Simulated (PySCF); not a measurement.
## Levels of Ds⁸¹⁺ from EOM-EA-GCCSD

Reference: closed-shell Ds⁸²⁺, [Ar] 3d10; one electron is added. Calculated with PySCF 2.14, two-component X2C-1e with screened spin-orbit coupling, an even-tempered Gaussian basis (17 s from 12 bohr⁻², ratio 2.6; 15 p from 16 bohr⁻², ratio 2.6; 10 d from 16 bohr⁻², ratio 2.6; 5 f from 16 bohr⁻², ratio 2.8); frozen [Ar]; the 90 highest virtual spinors dropped; of the others 70 kept and the rest restored at second order. No Breit or QED terms. Binding energies in eV.

```
level  Koopmans  second order  EOM-CCSD
4s1/2    7758.2        7760.0    7759.9
4p1/2    7551.1        7553.0    7553.0
4p3/2    6646.1        6647.5    6647.5
```

Electric-dipole lines between these computed levels:

| lower | upper | ΔE (eV) | vacuum wavelength (nm) |
| --- | --- | --- | --- |
| 4s1/2 | 4p1/2 | 206.94 | 5.991 |
| 4s1/2 | 4p3/2 | 1112.5 | 1.114 |

For comparison, the ionisation energy of Ds⁸¹⁺ is 7750 ± 160 eV (theoretical estimate listed by NIST; NIST Atomic Spectra Database, ionization energies).

Time and hardware: the PySCF run behind this took 8.4 s of wall time on one thread of Intel Xeon Platinum 8259CL. The host was shared, so the time is rough. Work shared with other runs, such as the integrals, isn't counted.
